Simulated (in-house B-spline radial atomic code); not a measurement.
Whole-atom quantities along the 56-electron series, configuration [Kr] 4d10 4f10. Computed with an all-electron radial atomic-structure program (B-spline basis): non-relativistic Hartree-Fock, average of the configuration, point nuclei.

This level leaves out relativity, spin-orbit splitting included, which matters for heavy ions.

```json
{"ion": "Yb14+", "Z": "70", "E/Z² (Eh)": "-2.72", "Σ<r²> (bohr²)": "10.991", "n(0)/Z³ (bohr⁻³)": "0.71376", "Lamb diamagnetic shielding (ppm)": "7893.36", "repulsion over attraction": "0.14366"}
{"ion": "Lu15+", "Z": "71", "E/Z² (Eh)": "-2.7329", "Σ<r²> (bohr²)": "10.339", "n(0)/Z³ (bohr⁻³)": "0.71415", "Lamb diamagnetic shielding (ppm)": "8032.06", "repulsion over attraction": "0.14238"}
{"ion": "Hf16+", "Z": "72", "E/Z² (Eh)": "-2.7456", "Σ<r²> (bohr²)": "9.7527", "n(0)/Z³ (bohr⁻³)": "0.71454", "Lamb diamagnetic shielding (ppm)": "8170.66", "repulsion over attraction": "0.14109"}
{"ion": "Ta17+", "Z": "73", "E/Z² (Eh)": "-2.758", "Σ<r²> (bohr²)": "9.2228", "n(0)/Z³ (bohr⁻³)": "0.71492", "Lamb diamagnetic shielding (ppm)": "8309.17", "repulsion over attraction": "0.13981"}
{"ion": "W18+", "Z": "74", "E/Z² (Eh)": "-2.7701", "Σ<r²> (bohr²)": "8.7409", "n(0)/Z³ (bohr⁻³)": "0.7153", "Lamb diamagnetic shielding (ppm)": "8447.59", "repulsion over attraction": "0.13853"}
{"ion": "Re19+", "Z": "75", "E/Z² (Eh)": "-2.7821", "Σ<r²> (bohr²)": "8.3004", "n(0)/Z³ (bohr⁻³)": "0.71566", "Lamb diamagnetic shielding (ppm)": "8585.95", "repulsion over attraction": "0.13726"}
{"ion": "Os20+", "Z": "76", "E/Z² (Eh)": "-2.7937", "Σ<r²> (bohr²)": "7.8962", "n(0)/Z³ (bohr⁻³)": "0.71602", "Lamb diamagnetic shielding (ppm)": "8724.25", "repulsion over attraction": "0.13601"}
{"ion": "Ir21+", "Z": "77", "E/Z² (Eh)": "-2.8052", "Σ<r²> (bohr²)": "7.5239", "n(0)/Z³ (bohr⁻³)": "0.71638", "Lamb diamagnetic shielding (ppm)": "8862.5", "repulsion over attraction": "0.13476"}
{"ion": "Pt22+", "Z": "78", "E/Z² (Eh)": "-2.8164", "Σ<r²> (bohr²)": "7.1798", "n(0)/Z³ (bohr⁻³)": "0.71672", "Lamb diamagnetic shielding (ppm)": "9000.7", "repulsion over attraction": "0.13352"}
{"ion": "Au23+", "Z": "79", "E/Z² (Eh)": "-2.8275", "Σ<r²> (bohr²)": "6.8608", "n(0)/Z³ (bohr⁻³)": "0.71706", "Lamb diamagnetic shielding (ppm)": "9138.85", "repulsion over attraction": "0.1323"}
{"ion": "Hg24+", "Z": "80", "E/Z² (Eh)": "-2.8383", "Σ<r²> (bohr²)": "6.5644", "n(0)/Z³ (bohr⁻³)": "0.71739", "Lamb diamagnetic shielding (ppm)": "9276.97", "repulsion over attraction": "0.13109"}
{"ion": "Tl25+", "Z": "81", "E/Z² (Eh)": "-2.8489", "Σ<r²> (bohr²)": "6.2882", "n(0)/Z³ (bohr⁻³)": "0.71772", "Lamb diamagnetic shielding (ppm)": "9415.05", "repulsion over attraction": "0.12989"}
{"ion": "Pb26+", "Z": "82", "E/Z² (Eh)": "-2.8593", "Σ<r²> (bohr²)": "6.0303", "n(0)/Z³ (bohr⁻³)": "0.71804", "Lamb diamagnetic shielding (ppm)": "9553.09", "repulsion over attraction": "0.12871"}
{"ion": "Bi27+", "Z": "83", "E/Z² (Eh)": "-2.8695", "Σ<r²> (bohr²)": "5.789", "n(0)/Z³ (bohr⁻³)": "0.71835", "Lamb diamagnetic shielding (ppm)": "9691.11", "repulsion over attraction": "0.12754"}
{"ion": "Po28+", "Z": "84", "E/Z² (Eh)": "-2.8795", "Σ<r²> (bohr²)": "5.5628", "n(0)/Z³ (bohr⁻³)": "0.71866", "Lamb diamagnetic shielding (ppm)": "9829.1", "repulsion over attraction": "0.12638"}
{"ion": "At29+", "Z": "85", "E/Z² (Eh)": "-2.8893", "Σ<r²> (bohr²)": "5.3503", "n(0)/Z³ (bohr⁻³)": "0.71896", "Lamb diamagnetic shielding (ppm)": "9967.07", "repulsion over attraction": "0.12525"}
{"ion": "Rn30+", "Z": "86", "E/Z² (Eh)": "-2.899", "Σ<r²> (bohr²)": "5.1505", "n(0)/Z³ (bohr⁻³)": "0.71926", "Lamb diamagnetic shielding (ppm)": "10105", "repulsion over attraction": "0.12412"}
{"ion": "Fr31+", "Z": "87", "E/Z² (Eh)": "-2.9084", "Σ<r²> (bohr²)": "4.9622", "n(0)/Z³ (bohr⁻³)": "0.71955", "Lamb diamagnetic shielding (ppm)": "10242.9", "repulsion over attraction": "0.12302"}
{"ion": "Ra32+", "Z": "88", "E/Z² (Eh)": "-2.9177", "Σ<r²> (bohr²)": "4.7846", "n(0)/Z³ (bohr⁻³)": "0.71983", "Lamb diamagnetic shielding (ppm)": "10380.8", "repulsion over attraction": "0.12192"}
{"ion": "Ac33+", "Z": "89", "E/Z² (Eh)": "-2.9268", "Σ<r²> (bohr²)": "4.6168", "n(0)/Z³ (bohr⁻³)": "0.72011", "Lamb diamagnetic shielding (ppm)": "10518.7", "repulsion over attraction": "0.12085"}
{"ion": "Th34+", "Z": "90", "E/Z² (Eh)": "-2.9358", "Σ<r²> (bohr²)": "4.4581", "n(0)/Z³ (bohr⁻³)": "0.72039", "Lamb diamagnetic shielding (ppm)": "10656.6", "repulsion over attraction": "0.11978"}
{"ion": "Pa35+", "Z": "91", "E/Z² (Eh)": "-2.9446", "Σ<r²> (bohr²)": "4.3077", "n(0)/Z³ (bohr⁻³)": "0.72066", "Lamb diamagnetic shielding (ppm)": "10794.5", "repulsion over attraction": "0.11874"}
```

With what power of Z does the column «Σ<r²> (bohr²)» change over this range?

A fit of the logarithm of its size against log Z from Z = 70 to 91 has slope -3.54. Unscreened non-relativistic hydrogenic orbitals would give -2.

Cost: 22 timed runs behind this needed 0.06 to 0.11 s of wall time each (median 0.09 s), on one thread (processor not recorded).
